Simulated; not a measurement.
Isolated molecules relaxed with PBE0-D4/def2-TZVP; ΔE leaves out vibrations. CCSD(T)/CBS adds triple-zeta CCSD(T) − MP2 to the extrapolated MP2 energy (def2 sets, frozen cores). This one scheme is used for every species. DFT in def2-TZVPP. HSE06 is defined as in plane-wave codes. Scalar relativity is left out up to krypton. One conformer a species, not always the lowest.

Consider the redistribution: `[BH2][Zn][OH]` + `[AlH2][SiH2][ZnH]` → `[BH2][Zn][SiH2][ZnH]` + `[OH][AlH2]`.

| level | ΔE (kcal/mol) | difference from CCSD(T)/CBS |
| --- | --- | --- |
| r2SCAN-D4 | -22.4 | 0.8 |
| PBE0-D4 | -22.5 | 0.7 |
| r2SCANh-D4 | -23.1 | 0.1 |
| r2SCAN0-D4 | -23.9 | -0.7 |
| HSE06-D4 | -22.5 | 0.7 |
| PBE-QIDH | -23.4 | -0.2 |
| CCSD(T)/def2-SVP | -26.0 | -2.8 |
| SCS-MP2/def2-TZVPP | -23.6 | -0.4 |
| CCSD/def2-TZVPP | -23.5 | -0.3 |
| HF/def2-QZVPP | -25.3 | -2.1 |
| CCSD(T)/CBS | -23.2 | 0 |

Largest T1 diagnostic among the species: 0.017.

From PBE to PBE0 (25 % exact exchange), in def2-TZVPP and without D4, ΔE moves by −1.7 kcal/mol. Leaving LDA and LC-ωPBE aside and taking each functional with its dispersion term where it has one, the values, not all of them listed here, spread over 4.4 kcal/mol, from ωB97M-V to revPBE-D4. In def2-TZVPP, CCSD(T) changes the Hartree–Fock value by +2.8 kcal/mol (the triples alone add +0.4 kcal/mol) and MP2 by +2.2 kcal/mol.

Wall-clock times of runs on species here (5 to 9 atoms): CCSD(T)/def2-SVP single point, 0.51 s on 2 threads; PBE0-D4/def2-TZVP vibrational analysis (4 runs), 22 to 93 s each on 2 to 4 threads, plus one NVIDIA H100 GPU for one of the runs. They ran on various AMD EPYC and Arm Neoverse processors (where recorded). Some hosts and some GPUs were shared, and the program was a development build.
